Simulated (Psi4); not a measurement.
CrF2O2 (SMILES [O]=[Cr](=[O])([F])[F]), singlet, at a GFN2-xTB geometry (such geometries of metal compounds can be far from the true shape), atoms displaced at random by about 0.1 Å a coordinate.

Psi4 was given this input:
```
memory 2 GB

molecule {
0 1
Cr    0.07895640    0.08989598    0.09044885
O     1.16235585   -0.35859083   -0.82931029
O     0.59156196    0.17722725    1.58127830
F    -0.78720350    1.56736194   -0.34952145
F    -1.09686057   -1.17537099   -0.13761552
}

set {
  basis sto-3g
}

optimize('pbe0')
print_variables()
```

Q: Give the nuclear repulsion energy at the final geometry of this optimisation (not at the input geometry), at the level PBE0/STO-3G in Psi4 1.11.

A: 371.9563 Eh

Q: Estimate the total energy at the end of the optimisation that PBE0/STO-3G returns for this input.

A: -37509.8627 eV
